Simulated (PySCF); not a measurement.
Species: TiH2Cl2 (singlet state).
SMILES: `[H][Ti]([H])([Cl])[Cl]`

Jobs on this species (5 atoms, 58 electrons) with PySCF (density fitting). Hardware of each: one thread of an Arm Neoverse V2 (shared host). The host was shared with other jobs, so the times are rough.

**Question.** Rank these jobs by wall time, shortest first.
A. PBE0-D3(BJ)/def2-SVP, grid level 1; geometry optimisation from a GFN2-xTB start; 77 basis functions
B. B3LYP/pcSseg-1 (pcSseg-2 on Ti); shieldings; 131 basis functions
C. delta-SCF UKS SCAN, pcX-2 on the ionised atom (unc-x2c-TZVPall on a metal), pcseg-1 elsewhere, spin-free X2C; ΔSCF core ionisation, 3 holes; 141 basis functions

**Answer.** B (5.4 s), A (9.3 s), C (15 s).

All jobs:

| level and settings | work | basis functions | SCF cycles | wall time |
| --- | --- | --- | --- | --- |
| B3LYP/pcSseg-1 (pcSseg-2 on Ti) | shieldings | 131 | 12 | 5.4 s |
| wB97X-D/def2-SVPD | 15 singlets by full TDDFT, 4 Tamm–Dancoff triplets, polarisability | 104 | 14 | 6.3 s |
| PBE0/pcSseg-1 (pcSseg-2 on Ti) | shieldings, charges and field gradients | 131 | 12 | 7.0 s |
| PBE/pcSseg-1 (pcSseg-2 on Ti) | shieldings | 131 | 13 | 7.8 s |
| PBE0-D3(BJ)/def2-SVP, grid level 1 | geometry optimisation from a GFN2-xTB start | 77 | 41 | 9.3 s |
| delta-SCF UKS SCAN, pcX-2 on the ionised atom (unc-x2c-TZVPall on a metal), pcseg-1 elsewhere, spin-free X2C | ΔSCF core ionisation, 3 holes | 141 | 119 | 15 s |

**Question.** What do all jobs in the table cost together?

**Answer.** About 51 s; the longest takes about 30 % of that, and about 2.8 times as long as the shortest.
